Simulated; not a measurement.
The geometry has D5h symmetry (within 0.05 Å) and had no frequency check at the DFT level, so a distortion to lower symmetry isn't ruled out.

Species: diberyllocene Be2Cp2 (charge 0, multiplicity 1).

Computed with PBE-D3(BJ)/def2-SVP. No frequencies were computed at this level.

Input:
```yaml
crystal:
  periodic: [false, false, false]
  atoms:
    - { symbol: Be, position_ang: [0.003642, -0.005259, 0.992958] }
    - { symbol: Be, position_ang: [-0.002909, -0.004559, -0.992968] }
    - { symbol: C, position_ang: [1.197729, -0.000941, 2.519955] }
    - { symbol: H, position_ang: [2.266419, -0.001376, 2.630951] }
    - { symbol: C, position_ang: [0.375216, 1.132876, 2.517796] }
    - { symbol: H, position_ang: [0.706348, 2.149176, 2.626547] }
    - { symbol: C, position_ang: [-0.957252, 0.700959, 2.521613] }
    - { symbol: H, position_ang: [-1.821024, 1.329979, 2.633687] }
    - { symbol: C, position_ang: [-0.95828, -0.699772, 2.52618] }
    - { symbol: H, position_ang: [-1.822926, -1.326828, 2.642563] }
    - { symbol: C, position_ang: [0.373621, -1.133639, 2.525164] }
    - { symbol: H, position_ang: [0.703258, -2.14965, 2.641013] }
    - { symbol: C, position_ang: [1.185279, -0.000588, -2.524898] }
    - { symbol: H, position_ang: [2.253505, -0.001377, -2.639893] }
    - { symbol: C, position_ang: [0.363193, 1.133469, -2.519175] }
    - { symbol: H, position_ang: [0.694231, 2.14969, -2.629111] }
    - { symbol: C, position_ang: [-0.969489, 0.702139, -2.517584] }
    - { symbol: H, position_ang: [-1.833456, 1.331489, -2.626503] }
    - { symbol: C, position_ang: [-0.971029, -0.698658, -2.522265] }
    - { symbol: H, position_ang: [-1.836363, -1.32533, -2.635531] }
    - { symbol: C, position_ang: [0.36072, -1.132927, -2.526802] }
    - { symbol: H, position_ang: [0.689567, -2.149073, -2.643696] }
basis:
  gaussian: { orbitals: def2-svp }
hamiltonian:
  xc: pbe
  dispersion: d3bj
relax:
  max_steps: 150
  f_tol: 0.02
scf:
  lower_state_search: light
```

Output:

```
Functional definition: PBE
2428 factors; their error is unknown
mean field evaluation 1: about -11290.1659 eV, gradient 8.8e1 eV
mean field evaluation 2: about -11253.0809 eV, gradient 1.5e2 eV
mean field evaluation 4: about -11311.5124 eV, gradient 8.0e0 eV
mean field evaluation 8: about -11311.7304 eV, gradient 8.0e-2 eV
mean field evaluation 16: about -11311.5824 eV, gradient 6.1e-4 eV
mean field -11311.58243994 eV, -415.6929874017 hartree, gradient 8.0e-6 eV, S^2 0.000000; 0 other end points of the search recorded, 0 dependent functions left out
reference -11311.58249931 eV, -415.6929895837 hartree; 39, 39 occupied and 169, 169 virtual orbitals, 2428 factors
relax step   1: F+E_penalty+E_count = -11312.19483041 eV  Δ(F+E_penalty+E_count) = +0.000e0 eV  max|allowed force component| = 8.302e-1 eV/Å  Δτ_max = 0.0000 Å  (31 SCF iters, accepted)
these checks for a lower state are left out or cut short: starts, cluster_reference, orbital_swaps, neighbouring_geometries, increment
2428 factors; their error is unknown
mean field -11312.16445735 eV, -415.7143761472 hartree, gradient 1.2e-5 eV, S^2 0.000000; 0 other end points of the search recorded, 0 dependent functions left out
reference -11312.16451828 eV, -415.7143783864 hartree; 39, 39 occupied and 169, 169 virtual orbitals, 2428 factors
relax step   2: F+E_penalty+E_count = -11312.77183186 eV  Δ(F+E_penalty+E_count) = -5.770e-1 eV  max|allowed force component| = 7.238e-1 eV/Å  Δτ_max = 0.1414 Å  (30 SCF iters, accepted)
these checks for a lower state are left out or cut short: starts, cluster_reference, orbital_swaps, neighbouring_geometries, increment
2428 factors; their error is unknown
mean field evaluation 32: about -11312.1953 eV, gradient 3.4e-3 eV
mean field -11312.19534567 eV, -415.7155112719 hartree, gradient 1.1e-5 eV, S^2 0.000000; 0 other end points of the search recorded, 0 dependent functions left out
reference -11312.19540688 eV, -415.7155135213 hartree; 39, 39 occupied and 169, 169 virtual orbitals, 2428 factors
relax step   3: F+E_penalty+E_count = -11312.80220078 eV  Δ(F+E_penalty+E_count) = -3.037e-2 eV  max|allowed force component| = 1.514e-1 eV/Å  Δτ_max = 0.0150 Å  (32 SCF iters, accepted)
these checks for a lower state are left out or cut short: starts, cluster_reference, orbital_swaps, neighbouring_geometries, increment
2428 factors; their error is unknown
mean field -11312.19899448 eV, -415.7156453633 hartree, gradient 8.7e-6 eV, S^2 0.000000; 0 other end points of the search recorded, 0 dependent functions left out
reference -11312.19905555 eV, -415.7156476074 hartree; 39, 39 occupied and 169, 169 virtual orbitals, 2428 factors
relax step   4: F+E_penalty+E_count = -11312.80531561 eV  Δ(F+E_penalty+E_count) = -3.115e-3 eV  max|allowed force component| = 5.132e-2 eV/Å  Δτ_max = 0.0086 Å  (33 SCF iters, accepted)
these checks for a lower state are left out or cut short: starts, cluster_reference, orbital_swaps, neighbouring_geometries, increment
2428 factors; their error is unknown
mean field -11312.20014640 eV, -415.7156876957 hartree, gradient 8.7e-6 eV, S^2 0.000000; 0 other end points of the search recorded, 0 dependent functions left out
reference -11312.20020739 eV, -415.7156899368 hartree; 39, 39 occupied and 169, 169 virtual orbitals, 2428 factors
relax step   5: F+E_penalty+E_count = -11312.80568897 eV  Δ(F+E_penalty+E_count) = -3.734e-4 eV  max|allowed force component| = 6.603e-3 eV/Å  Δτ_max = 0.0095 Å  (33 SCF iters, accepted)
2428 factors; their error is unknown
mean field evaluation 64: about -11312.1996 eV, gradient 5.1e-1 eV
mean field -11312.20014640 eV, -415.7156876957 hartree, gradient 8.6e-6 eV, S^2 0.000000; 1 other end points of the search recorded, 0 dependent functions left out
reference -11312.20020739 eV, -415.7156899368 hartree; 39, 39 occupied and 169, 169 virtual orbitals, 2428 factors
Total energy: -11312.80574996 eV, -415.7379432158 hartree
Atom 0 at     0.002368    -0.003197     1.018367 Å, force    -0.000213     0.000669     0.005275 eV/Å
Atom 1 at    -0.002482    -0.002924    -1.018367 Å, force    -0.000208     0.000661    -0.005271 eV/Å
Atom 2 at     1.220479    -0.000842     2.564413 Å, force     0.000214    -0.000155     0.000670 eV/Å
Atom 3 at     2.314515    -0.001760     2.497154 Å, force    -0.006541     0.000021     0.000488 eV/Å
Atom 4 at     0.382186     1.154688     2.564413 Å, force     0.000036     0.000248    -0.001143 eV/Å
Atom 5 at     0.720909     2.194962     2.497007 Å, force    -0.002070    -0.006275     0.000263 eV/Å
Atom 6 at    -0.975835     0.714531     2.568502 Å, force    -0.000114     0.000270    -0.000062 eV/Å
Atom 7 at    -1.860752     1.358203     2.504815 Å, force     0.005386    -0.003874     0.000406 eV/Å
Atom 8 at    -0.976875    -0.713058     2.571194 Å, force    -0.000093    -0.000516     0.000017 eV/Å
Atom 9 at    -1.862715    -1.355711     2.510113 Å, force     0.005355     0.003882     0.000314 eV/Å
Atom 10 at     0.380540    -1.155191     2.568801 Å, force     0.000068    -0.000530    -0.001518 eV/Å
Atom 11 at     0.717773    -2.196215     2.505640 Å, force    -0.002040     0.006266     0.000017 eV/Å
Atom 12 at     1.208287    -0.000606    -2.570242 Å, force     0.000359    -0.000258     0.000500 eV/Å
Atom 13 at     2.302634    -0.001943    -2.508222 Å, force    -0.006603     0.000021    -0.000247 eV/Å
Atom 14 at     0.370434     1.155234    -2.565810 Å, force     0.000048     0.000237    -0.000119 eV/Å
Atom 15 at     0.709849     2.195363    -2.499680 Å, force    -0.002051    -0.006281    -0.000464 eV/Å
Atom 16 at    -0.987750     0.715568    -2.563721 Å, force    -0.000188     0.000027     0.000912 eV/Å
Atom 17 at    -1.872122     1.359545    -2.495712 Å, force     0.005332    -0.003858    -0.000299 eV/Å
Atom 18 at    -0.989328    -0.712023    -2.566721 Å, force    -0.000221    -0.000222    -0.000058 eV/Å
Atom 19 at    -1.875108    -1.354361    -2.501609 Å, force     0.005333     0.003858    -0.000354 eV/Å
Atom 20 at     0.367921    -1.154652    -2.570828 Å, force     0.000252    -0.000486     0.000796 eV/Å
Atom 21 at     0.705073    -2.195812    -2.509503 Å, force    -0.002039     0.006296    -0.000123 eV/Å
Dipole moment:     0.000016     0.000817    -0.000000 e Å
```

Cost: very roughly 80 core-seconds.
